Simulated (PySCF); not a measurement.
Ga(F)(OH)2(OH2) (FGaH4O3), SMILES O.[OH][Ga]([OH])[F] (of its parts, which are bonded in the computed structure), neutral, multiplicity 1.

Geometry optimised at B3LYP-D3(BJ)/def2-SVP. One conformer was computed; it need not be the lowest.

Method: C-PCM-B3LYP/def2-SVP run with PySCF.

The values are the electrostatic part of the solvation free energy, E(continuum) − E(gas) at the gas-phase geometry, in a cavity of scaled van der Waals radii (PySCF's table); cavitation and dispersion terms are not included. A continuum can't describe solvent molecules that bind to the metal. In vacuum the orbital gap is 7.47 eV. The dipole moment in vacuum is 2.16 D.

```tsv
solvent	ε	ΔG(elec) (kcal/mol)	dipole (D)	gap (eV)
water	78.36	-14.4	2.46	7.69
methanol	32.61	-14.2	2.46	7.69
toluene	2.37	-8.2	2.33	7.62
```
